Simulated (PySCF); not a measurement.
## AtO at PBE0

Computed with PBE0; PySCF, scalar-relativistic core potentials, basis sets At cc-pVTZ-PP with ECP60, O cc-pVTZ.

```json
{
 "state": "⁴Σ⁻ (quartet), unpaired electrons σ ↑, π ↑↑, a second solution, started from another occupation",
 "bond length": "2.264 Å",
 "harmonic wavenumber": "368 cm⁻¹",
 "force constant": "1.18 mdyn/Å",
 "rotational constant Be": "0.2214 cm⁻¹",
 "anharmonicity ωexe": "3.91 cm⁻¹",
 "vibration–rotation constant αe": "0.00221 cm⁻¹",
 "energy of the minimum from ground-state At + O": "-0.69 eV",
 "bond order (Mayer)": "1.34",
 "dipole moment (positive dipole means At(−)O(+))": "-1.16 D"
}
```

These are scalar-relativistic numbers at best; spin–orbit coupling would shift them, the dissociation energy most.
